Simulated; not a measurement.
All-electron atom: Tl5+ in [Xe] 4f14 5d8. Calculated with a radial shooting solver on a logarithmic mesh with Libxc functionals: Dirac Kohn-Sham, PBE, spin-unpolarised, spherical densities, finite nucleus; open shells fill j = l - 1/2 first; Fermi nuclear charge, rms radius 5.4759 fm.

Normalised radial functions P(r) = r R(r) (large component), r in bohr:

r	5p3/2
0.001247	0.0025
0.00144	0.0032
0.00165	0.0042
0.001905	0.0054
0.002183	0.0069
0.002521	0.0090
0.002888	0.0115
0.003336	0.0149
0.003821	0.0189
0.004413	0.0243
0.005056	0.0306
0.005839	0.0391
0.00669	0.0489
0.007726	0.0616
0.008852	0.0761
0.01022	0.0946
0.01171	0.1150
0.01353	0.1400
0.0155	0.1666
0.0179	0.1972
0.0205	0.2273
0.02368	0.2586
0.02713	0.2847
0.03133	0.3050
0.0359	0.3125
0.04146	0.3025
0.0475	0.2709
0.05485	0.2094
0.06284	0.1232
0.07258	0.0049
0.08315	-0.1237
0.09603	-0.2608
0.11	-0.3691
0.1271	-0.4332
0.1456	-0.4218
0.1681	-0.3175
0.1926	-0.1352
0.2224	0.1182
0.2548	0.3654
0.2943	0.5678
0.3372	0.6429
0.3894	0.5588
0.4461	0.3245
0.5152	-0.0449
0.5903	-0.4382
0.6817	-0.8146
0.781	-1.0640
0.902	-1.1738
1.033	-1.1310
1.193	-0.9661
1.367	-0.7496
1.579	-0.5128
1.809	-0.3211
2.089	-0.1726
2.394	-0.0843
2.765	-0.0338
3.167	-0.0120
3.658	-0.0033
4.191	-0.0008

5p3/2: eigenvalue -133.12 eV, 3 radial nodes at r = 0.0730, 0.209, 0.507 bohr, <r> = 1.02 bohr, 90 % of the charge inside 1.47 bohr.

Timing: the run behind this took 0.16 s on one thread (processor not recorded).
